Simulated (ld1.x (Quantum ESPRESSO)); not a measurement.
**LDA (PZ) TM dataset for Dy, fully relativistic all-electron reference.**

```
Element                 : dysprosium
Generator               : ld1.x (Quantum ESPRESSO) 7.5
Type                    : norm-conserving Troullier–Martins (Kleinman–Bylander form)
Functional              : LDA (PZ)
Relativity              : fully relativistic
Frozen core             : [Kr] 4d10 4f9
Valence charge          : 11
Reference configuration : 5s2 5p6 5d1 6s0.5 6p0 (charge +1.5)
Partial waves           : 5s (bound): rc 0.50 bohr; 5p (bound): rc 2.20 bohr; 5d (bound): rc 3.25 bohr
Local potential         : all-electron potential smoothed inside 1.80 bohr (lloc = -1)
Core correction         : none
```

Open shells are filled in proportion to 2j + 1 (rel_dist='average').

Occupied shells without a wave of their own: 6s. They enter only through the test configuration that unscreens the potential.

All-electron outer shells of the reference configuration (LDA (PZ), scalar-relativistic, ld1.x):

```
shell  level (eV)  outermost node (bohr)  outermost maximum (bohr)
   5s      -63.21                   0.63                      1.14
   5p      -38.84                   0.67                      1.30
   4f      -19.64                      –                      0.53
   6s      -12.71                   1.53                      3.04
   5d      -11.90                   0.76                      1.86
   6p       -8.47                   1.82                      3.80
```

Task: Does the generator finish with these settings?

Result: No. ld1.x (Quantum ESPRESSO) 7.5 stopped with "run_pseudo: Errors in PS-KS equation": the pseudo-atom solver did not find the valence states with the expected number of nodes, which is the usual sign of a ghost state. The 5s radius of 0.50 bohr lies inside the outermost node of the all-electron wave at 0.63 bohr. Before that it printed "Warning: n=1, l=0 expected 0 nodes, found 1".

Timing: the run behind this lasted 0.95 s of wall time on one thread (processor not recorded).
